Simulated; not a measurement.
Species: Fr3+. Configuration: [Hg] 6p3 6d1 (not the ground configuration).

All-electron calculation, Dirac Kohn-Sham, BLYP, spin-unpolarised, spherical densities, point nucleus; open shells fill j = l - 1/2 first. Program: a radial shooting solver on a logarithmic mesh with Libxc functionals.

Energy parts (eV):
part                       energy
total                  -661981.33
kinetic                 789977.88
electron-nucleus      -1688547.22
Hartree                 248377.03
exchange-correlation    -11789.01

Orbitals (lengths in bohr, moments of r in powers of bohr):
1s1/2: occ. 2; eigenvalue (eV) -101250.6; <r> 0.01479; small-component weight 1.12e-01
2s1/2: occ. 2; eigenvalue (eV) -18527.81; <r> 0.06144; small-component weight 2.61e-02
2p1/2: occ. 2; eigenvalue (eV) -17830.36; <r> 0.05010; small-component weight 2.62e-02
2p3/2: occ. 4; eigenvalue (eV) -14919.33; <r> 0.05966; small-component weight 2.26e-02
3s1/2: occ. 2; eigenvalue (eV) -4591.481; <r> 0.1598; small-component weight 8.88e-03
3p1/2: occ. 2; eigenvalue (eV) -4275.914; <r> 0.1506; small-component weight 8.83e-03
3p3/2: occ. 4; eigenvalue (eV) -3615.362; <r> 0.1679; small-component weight 7.78e-03
3d3/2: occ. 4; eigenvalue (eV) -3106.905; <r> 0.1453; small-component weight 7.67e-03
3d5/2: occ. 6; eigenvalue (eV) -2969.320; <r> 0.1505; small-component weight 7.40e-03
4s1/2: occ. 2; eigenvalue (eV) -1132.918; <r> 0.3499; small-component weight 3.14e-03
4p1/2: occ. 2; eigenvalue (eV) -993.4792; <r> 0.3495; small-component weight 3.04e-03
4p3/2: occ. 4; eigenvalue (eV) -826.3358; <r> 0.3850; small-component weight 2.64e-03
4d3/2: occ. 4; eigenvalue (eV) -601.7636; <r> 0.3850; small-component weight 2.43e-03
4d5/2: occ. 6; eigenvalue (eV) -570.6842; <r> 0.3960; small-component weight 2.33e-03
4f5/2: occ. 6; eigenvalue (eV) -277.0741; <r> 0.3944; small-component weight 1.98e-03
4f7/2: occ. 8; eigenvalue (eV) -269.4521; <r> 0.4001; small-component weight 1.94e-03
5s1/2: occ. 2; eigenvalue (eV) -250.4425; <r> 0.7499; small-component weight 9.35e-04
5p1/2: occ. 2; eigenvalue (eV) -199.2558; <r> 0.7886; small-component weight 8.45e-04
5p3/2: occ. 4; eigenvalue (eV) -163.3324; <r> 0.8710; small-component weight 7.12e-04
5d3/2: occ. 4; eigenvalue (eV) -89.5711; <r> 1.012; small-component weight 5.28e-04
5d5/2: occ. 6; eigenvalue (eV) -84.5565; <r> 1.043; small-component weight 4.99e-04
6s1/2: occ. 2; eigenvalue (eV) -55.7943; <r> 1.702; small-component weight 2.10e-04
6p1/2: occ. 2; eigenvalue (eV) -42.0400; <r> 1.915; small-component weight 1.66e-04
6p3/2: occ. 1; eigenvalue (eV) -36.3978; <r> 2.124; small-component weight 1.36e-04
6d3/2: occ. 1; eigenvalue (eV) -20.4250; <r> 2.900; small-component weight 7.39e-05
6d5/2: occ. 0; eigenvalue (eV) -19.8815; <r> 2.976; small-component weight 7.08e-05

The highest occupied level is 6d3/2 at -20.425 eV. The density falls to 0.001 e/bohr^3 at r = 4.08 bohr. Summed over all electrons, <r^2> = 53.50 bohr^2, which gives a Langevin (diamagnetic) susceptibility term of -42.4 x 10^-6 cm^3/mol.

The run behind this needed 0.2 s on one thread (processor not recorded).
